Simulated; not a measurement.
Reaction (ligand exchange at the Si–C bond): `BOC[SiH3]` + `[OH][Ge][Cl]` → `[SiH3][O][Ge][Cl]` + `BOC`

Gas-phase electronic energies from the program, PBE0-D4/def2-TZVP geometries. CCSD(T)/CBS adds triple-zeta CCSD(T) − MP2 to the extrapolated MP2 energy (def2 sets, frozen cores). Functionals use def2-TZVPP. B3LYP here is the variant with VWN-RPA as its local correlation; programs differ in this. For Ge outer-core shells are correlated without core-valence functions, which leaves a few kJ/mol of doubt a bond. Scalar relativity is left out up to krypton. One conformer a species, not always the lowest.

| level | ΔE (kcal/mol) |
| --- | --- |
| BLYP-D4 | -26.4 |
| PBE0-D4 | -25.2 |
| B2PLYP | -27.9 |
| PBE-QIDH | -27.2 |
| r2SCAN | -26.5 |
| B3LYP | -27.1 |
| MP2/def2-TZVPP | -28.4 |
| HF/CBS(def2) | -32.6 |

Question: What does CCSD(T)/CBS give? (Best estimate.)

Answer: The calculation gave: -27.6 kcal/mol. The listed levels differ from it by 1.2, 2.4, -0.3, 0.4, 1.1, 0.5, -0.8, -5.0 kcal/mol.

Question: What do rigid-rotor, harmonic-oscillator terms from PBE0-D4/def2-TZVP frequencies (298.15 K, 1 bar) make of the CCSD(T)/CBS value? (Best estimate.)

Answer: the program gave: ΔZPE = +0.7 kcal/mol, ΔH = -26.7 kcal/mol, ΔS = 4 J/(mol·K), ΔG = -27.0 kcal/mol.

Largest T1 diagnostic among the species: 0.014.

From r2SCAN to r2SCAN0 (25 % exact exchange), in def2-TZVPP and without D4, ΔE moves by −0.8 kcal/mol. In def2-TZVPP, CCSD(T) changes the Hartree–Fock value by +4.5 kcal/mol (the triples alone add +0.5 kcal/mol) and MP2 changes it by +3.7 kcal/mol. Leaving LDA and LC-ωPBE aside and taking each functional with its dispersion term where it has one, the values, not all of them listed here, spread over 6.8 kcal/mol, from BHLYP-D4 to revPBE-D4.

CCSD(T)/CBS has its own doubt, a few kJ/mol and more with outer-core shells, so smaller differences from it don't rank the levels.

Wall times of runs on species here (4 to 11 atoms): LC-wPBE/def2-TZVPP single point (3 runs), 0.95 to 3.5 s each; BLYP-D4/def2-TZVPP single point (4 runs), 0.8 to 2.9 s each; PBE0-D4/def2-TZVPP single point (4 runs), 1 to 4.8 s each; BHLYP-D4/def2-TZVPP single point (4 runs), 0.95 to 5 s each; PBE0-D4/def2-TZVP relaxation (4 runs), 6 to 99 s each; PBE0-D4/def2-TZVP vibrational analysis (4 runs), 28 s to 2.8 min each. They ran on 2 to 4 threads of Arm Neoverse V1 (where recorded). Some hosts were shared, so the times are rough. The program was a development build.
